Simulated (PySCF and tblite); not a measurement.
Results of a calculation; reference values are marked as such.
System: C7H6O2, numbered as in [O:1]=[CH:2][C:3](=[O:4])[C:5]1=[CH:6][CH:7]=[CH:8][CH2:9]1.

Geometries: GFN2-xTB; energies: PBE0/pcSseg-1 + D3(BJ); zero-point and thermal terms from GFN2-xTB harmonic modes (soft modes blended into free rotors). Rates follow Eyring's equation with the number of equivalent paths and no tunnelling. Run with tblite and PySCF.

Q: How high is the barrier to the rotation about the C3–C5 bond (torsion C2–C3–C5–C6 from 180° to 357°, rising), through which structure does it pass, and what rate follows at 298 K?

A: The electronic barrier is 14.5 kcal/mol and ΔG‡(298 K) 14.3 kcal/mol, over a C1 saddle with an imaginary mode of 77i cm⁻¹ (GFN2-xTB). With 2 equivalent paths, k is 428 s⁻¹, a mean lifetime of the start of 2.3 ms against this motion. The end lies 0.9 kcal/mol below the start in free energy.
